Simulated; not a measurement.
Geometry optimisation, DFT PBE-D3(BJ), scalar-relativistic, plane waves, PAW.

The input (input.yaml):

```yaml
accuracy: low
crystal:
  lattice:
    - [7.173877, 0.0, 0.0]
    - [0.0, 7.173877, 0.0]
    - [0.0, 0.0, 7.173877]
  atoms:
    - { symbol: O, position: [0.7783429, 0.5274596, 0.5825949] }
    - { symbol: H, position: [0.725462, 0.6247685, 0.5053742] }
    - { symbol: H, position: [0.6706629, 0.4663803, 0.6364725] }
    - { symbol: O, position: [0.2767787, 0.6914326, 0.1533493] }
    - { symbol: H, position: [0.2865556, 0.8000702, 0.0737834] }
    - { symbol: H, position: [0.2832599, 0.5874048, 0.0675317] }
    - { symbol: O, position: [0.7060177, 0.9697479, 0.7311128] }
    - { symbol: H, position: [0.6025253, 0.9634331, 0.8175877] }
    - { symbol: H, position: [0.6472684, 0.9667629, 0.6095889] }
    - { symbol: O, position: [0.0698058, 0.921712, 0.4224968] }
    - { symbol: H, position: [0.1325309, 0.967827, 0.3121908] }
    - { symbol: H, position: [-0.0306154, 1.0097814, 0.4421895] }
    - { symbol: O, position: [0.19668, 0.3996428, 0.5625503] }
    - { symbol: H, position: [0.1994043, 0.5053093, 0.4785526] }
    - { symbol: H, position: [0.1814436, 0.2932975, 0.4807764] }
    - { symbol: O, position: [0.7286742, 0.2140404, 0.206271] }
    - { symbol: H, position: [0.68456, 0.2824825, 0.0985767] }
    - { symbol: H, position: [0.6962899, 0.0858359, 0.1790073] }
    - { symbol: O, position: [1.0004844, 0.179901, 0.937332] }
    - { symbol: H, position: [1.0994198, 0.090605, 0.9589291] }
    - { symbol: H, position: [0.8883646, 0.104699, 0.9358294] }
    - { symbol: O, position: [0.4676968, 0.3138354, 0.8913069] }
    - { symbol: H, position: [0.5369435, 0.3925914, 0.8062726] }
    - { symbol: H, position: [0.3493, 0.2949226, 0.8292347] }
    - { symbol: Na, position: [0.8490415, 0.6754338, 0.9605851] }
    - { symbol: O, position: [0.3166636, 0.7654189, 0.7978755] }
    - { symbol: H, position: [0.3132927, 0.7654283, 0.66144] }
basis:
  ecutwfc: 420.0
kpoints:
  mp_grid: { grid: [1, 1, 1] }
hamiltonian:
  xc: pbe
  dispersion: d3bj
scf:
  occupations: { method: fermi_dirac, width: 0.05 }
  lower_state_search: "off"
relax:
  f_tol: 0.3
  max_steps: 15
  adjacent_minimum: "off"
```

Command:

```bash
$ dft run input.yaml --threads 1 --pin off --max-ram 3072MiB --backend cpu --events-out ev --progress --plain --runs-dir out
```

Q: Where does it end, and by what steps?

A: It did not converge within its limit. Limits of this set-up: coarse k mesh, low accuracy level. After 14 steps the energy has fallen by 4.832 eV; H23 moved furthest, 1.57 Å. Joined: O4–Na25.

| step | energy less start (eV) | largest force component (eV/Å) | accepted |
| --- | --- | --- | --- |
| 0 | 0.0000 | 1.357 | yes |
| 1 | -0.9032 | 1.006 | yes |
| 2 | -1.5148 | 1.717 | yes |
| 3 | -2.1373 | 1.446 | yes |
| 4 | -2.7207 | 0.974 | yes |
| 5 | -3.1757 | 1.095 | yes |
| 6 | -3.5351 | 1.314 | yes |
| 7 | -3.8007 | 0.992 | yes |
| 8 | -3.9624 | 0.852 | yes |
| 9 | -4.0975 | 0.565 | yes |
| 10 | -4.2137 | 0.524 | yes |
| 11 | -4.3391 | 0.575 | yes |
| 12 | -4.4710 | 1.113 | yes |
| 13 | -4.6466 | 1.013 | yes |
| 14 | -4.8315 | 1.424 | yes |

```xyz
27
Lattice="7.1739 0.0000 0.0000 0.0000 7.1739 0.0000 0.0000 0.0000 7.1739" Properties=species:S:1:pos:R:3
O 5.727 3.913 4.121
H 5.779 4.656 3.475
H 4.950 3.381 3.847
O 0.957 4.962 0.608
H 1.633 5.433 -0.018
H 1.474 4.142 0.789
O 5.102 6.621 6.092
H 4.082 6.346 6.081
H 5.212 7.108 5.258
O -0.272 6.258 2.811
H 0.259 5.894 2.043
H -0.700 7.055 2.403
O 1.842 3.168 4.047
H 1.159 3.412 3.397
H 1.518 2.294 4.387
O 5.014 1.354 1.186
H 4.372 2.043 0.863
H 4.976 0.704 0.450
O 8.442 1.084 6.233
H 8.944 0.194 6.191
H 7.513 0.801 6.508
O 3.007 3.106 7.158
H 3.023 3.897 6.567
H 2.390 2.470 6.725
Na 6.494 4.747 6.138
O 2.638 5.933 6.074
H 2.438 5.630 5.169
```

The run took 33 s on 1 thread of Arm Neoverse V1, with other jobs on the host, peak memory 0.38 GiB.
